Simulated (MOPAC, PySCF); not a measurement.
C9H9NSSi, SMILES `[SiH3]c1c2cccnc2c(S)cc1` (C–C–S–H torsion 180°), neutral singlet in the gas phase. 

Z-matrix (Å, degrees):
```
C
C 1 1.4252
C 2 1.3867 1 120.45
H 3 1.0997 2 121.29 1 180.00
H 2 1.1018 3 120.08 4 0.00
C 3 1.4186 4 120.15 2 180.00
N 6 1.3251 3 122.85 4 -180.00
C 7 1.3595 6 119.54 3 0.00
H 6 1.1044 7 116.83 8 -180.00
C 1 1.4371 2 123.28 5 0.00
C 10 1.3985 1 117.57 2 180.00
H 11 1.1018 10 119.48 1 180.00
C 11 1.4148 12 117.83 10 180.00
C 13 1.3954 11 120.89 12 -180.00
H 13 1.1002 14 119.59 8 180.00
S 14 1.7546 13 122.37 15 0.00
H 16 1.3851 14 89.28 13 180.00
Si 10 1.8846 11 119.76 12 0.00
H 18 1.5031 10 107.98 11 0.00
H 18 1.5074 19 109.04 12 121.74
H 18 1.5074 19 109.04 20 116.52
```
Charge 0, spin multiplicity 1.

All levels are single points at this geometry (PBE-D3(BJ)/def2-SVP); Pople sets use spherical d functions. Orbital energies aren't observables, and empty levels follow the basis.

M06-2X/6-31G* in PySCF gives HOMO (eV) = -7.00.

**Question.** Estimate the HOMO (eV) from each of these levels: PBE-D3(BJ)/def2-TZVP in PySCF; B3LYP/LANL2DZ in PySCF; PBE/6-31G* in PySCF; HF/6-31G* in PySCF; AM1 in MOPAC; PM3 in MOPAC; PM6 in MOPAC; PM7 in MOPAC.

**Answer.** 
| level | HOMO (eV) |
|---|---|
| PBE-D3(BJ)/def2-TZVP in PySCF | -5.29 |
| B3LYP/LANL2DZ in PySCF | -5.88 |
| PBE/6-31G* in PySCF | -5.08 |
| HF/6-31G* in PySCF | -7.86 |
| AM1 in MOPAC | -8.26 |
| PM3 in MOPAC | -8.32 |
| PM6 in MOPAC | -8.51 |
| PM7 in MOPAC | -8.30 |
